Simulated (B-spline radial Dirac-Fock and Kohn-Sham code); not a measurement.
**How the binding energies of Fr⁶⁰⁺ add up**

System: the Fr⁶⁰⁺ ion, configuration [Ar] 3d9; nuclear rms radius 5.6951 fm (A = 223).

These are calculated numbers from a B-spline atomic structure program; the model is Dirac-Fock ΔSCF + Breit + QED. The model has no electron correlation. Energies are counted from the vacuum level.

All terms are in eV, carry their sign (relaxation lowers the binding energy) and add up to the binding energy; ⟨r⟩ is the mean radius of the orbital in the initial state.

| subshell | −ε (Koopmans) | relaxation | Gaunt | retardation | QED | binding energy | ⟨r⟩ (bohr) |
| --- | --- | --- | --- | --- | --- | --- | --- |
| K (1s) | 105652.4 | -53.99 | -434.32 | 40.85 | -210.47 | 104994.5 | 0.015 |
| L1 (2s) | 22502.9 | -18.67 | -52.60 | 3.99 | -33.96 | 22401.6 | 0.061 |
| L2 (2p1/2) | 21790.8 | -23.10 | -88.28 | 8.67 | -2.01 | 21686.1 | 0.050 |
| L3 (2p3/2) | 18857.5 | -18.95 | -57.77 | 13.18 | -4.35 | 18789.6 | 0.059 |
| M1 (3s) | 8172.2 | -2.81 | -12.02 | 1.03 | -8.50 | 8149.9 | 0.156 |
| M2 (3p1/2) | 7862.1 | -3.50 | -19.58 | 1.79 | -0.86 | 7840.0 | 0.147 |
| M3 (3p3/2) | 7149.3 | -2.65 | -12.76 | 3.05 | -1.33 | 7135.6 | 0.162 |
| M4,5 (3d) | 6594.1 | -3.73 | -7.99 | 1.13 | 0.20 | 6583.7 | 0.144 |

For the deepest level, K (1s), the Breit terms make up -0.375 % of the binding energy, QED -0.200 % and orbital relaxation -0.051 %.

Spin-orbit splittings: 2p 2896.5 eV, 3p 704.3 eV.

Going to the tabulated ground configuration of the next ion removes an electron from M4,5 (3d), computed at 6583.7 eV. NIST lists 6516 ± 10 eV as the ionisation energy of this species (theoretical), -67.72 eV from the computed value. Where a p, d or f shell is open in either ion the computed value averages over both j values and all terms, while the table refers to the lowest levels; that difference holds spin-orbit splitting (largest in heavy or highly charged ions), term energies where several electrons share open shells, and correlation, and it can reach 10 % or more.
